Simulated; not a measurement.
Reaction (silylene loss): `B[SiH](C)[SiH3]` → `B[SiH2]C` + `[SiH2]`

Calculated with an electronic-structure code (gas phase, PBE0-D4/def2-TZVP geometries, no zero-point term in ΔE). CBS: MP2 limit from def2 TZ/QZ plus the TZ coupled-cluster correction, frozen cores. This one scheme is used for every species. DFT in def2-TZVPP. HSE06 is defined as in plane-wave codes.

```tsv
level	ΔE (kcal/mol)	difference from CCSD(T)/CBS
revPBE-D4	61.8	3.3
B97M-V	59.2	0.7
PBE0-D4	63.9	5.4
r2SCANh-D4	65.0	6.5
HSE06-D4	63.9	5.4
CAM-B3LYP-D4	58.5	0.0
ωB97X-V	60.8	2.3
ωB97M-V	56.7	-1.8
B2PLYP	56.8	-1.7
PBE-QIDH	63.0	4.5
r2SCAN	64.6	6.1
PBE0	61.9	3.4
HSE06	62.0	3.5
CCSD(T)/def2-SVP	54.6	-3.9
MP2/CBS(def2)	62.3	3.8
CCSD/CBS(def2)	56.8	-1.7
CCSD(T)/CBS	58.5	0
```

Largest T1 diagnostic among the species: 0.014.

At CCSD(T), def2-SVP lies −3.9 kcal/mol from the extrapolated value and def2-TZVPP −1.6 kcal/mol. Leaving LDA and LC-ωPBE aside and taking each functional with its dispersion term where it has one, the values, not all of them listed here, spread over 8.6 kcal/mol, from BLYP-D4 to r2SCAN-D4. LDA lies +8.0 kcal/mol from PBE without D4.

CCSD(T)/CBS has its own doubt, a few kJ/mol and more with outer-core shells, so smaller differences from it don't rank the levels.

Wall times of runs on species here (3 to 13 atoms): CCSD(T)/def2-SVP single point (3 runs), 0.15 to 3.6 s each; PBE0-D4/def2-TZVP vibrational analysis (3 runs), 0.9 s to 2.6 min each. They ran on 2 to 4 threads of Arm Neoverse V1 or Arm Neoverse V2 (where recorded). Some hosts were shared, and the program was a development build.
